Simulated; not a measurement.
Ga(Cl)3(NH3) cation (Cl3GaH3N), SMILES N.[Cl][Ga]([Cl])[Cl] (of its parts, which are bonded in the computed structure), charge +1, multiplicity 2.

Coordinates come from a PBE0-D3(BJ)/def2-SVP optimisation. The multiplicity is an assumed one; no other spin state was optimised. The isomer is the one that the SMILES or the coordinates give; other isomers of the formula were not compared.

Two levels are set side by side: PBE/def2-SVPD and PBE0/def2-SVPD. Energy differences of separate SCF runs at the same geometry; the states with an electron removed or added have multiplicity 3 and 1. Differences are taken from unrounded values.

| quantity | PBE |
|---|---|
| vertical ionisation energy (eV) | 15.50 |
| vertical electron affinity (eV) | 8.59 |

### Question
These are the PBE values. What does PBE0 give? (The exact figures need the calculation; the answer reports its results.)

### Answer

| quantity | PBE0 | PBE minus PBE0 |
|---|---|---|
| vertical ionisation energy (eV) | 16.06 | -0.56 |
| vertical electron affinity (eV) | 8.83 | -0.24 |
